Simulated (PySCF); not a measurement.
How methods differ on the ionisation energy of At⁶⁷⁺

At⁶⁷⁺ [Ar] (1S) → At⁶⁸⁺ [Ne] 3s2 3p5 (2P), as a difference of total energies. All numbers are calculated (PySCF 2.14, scalar relativity by spin-free X2C-1e, in an even-tempered Gaussian basis (17 s from 21 bohr⁻², ratio 2.5; 13 p from 27 bohr⁻², ratio 2.5; 4 d from 110 bohr⁻², ratio 2.7; 4 f from 160 bohr⁻², ratio 2.7)). Correlated levels: outer shells: 1s2 frozen; virtual orbitals above 40 to 60 times the deepest correlated orbital energy dropped. The calculations carry no spin-orbit coupling.

| method | ionisation energy (eV) |
| --- | --- |
| UHF | 8243.7 |
| LDA | 8243.5 |
| PBE | 8244.7 |
| PBE0 | 8245.0 |
| r2SCAN | 8246.5 |
| PBEsol | 8243.7 |
| M06-L | 8245.8 |
| MP2 (outer shells) | 8244.9 |
| SCS-MP2 (outer shells) | 8244.7 |

A first-order spin-orbit estimate (lowest level to lowest level, LS coupling) adds -205.9 eV.

Breit and QED terms and the two-electron picture change are absent.

For comparison: 8030 ± 40 eV (theoretical estimate listed by NIST; NIST Atomic Spectra Database, ionization energies).
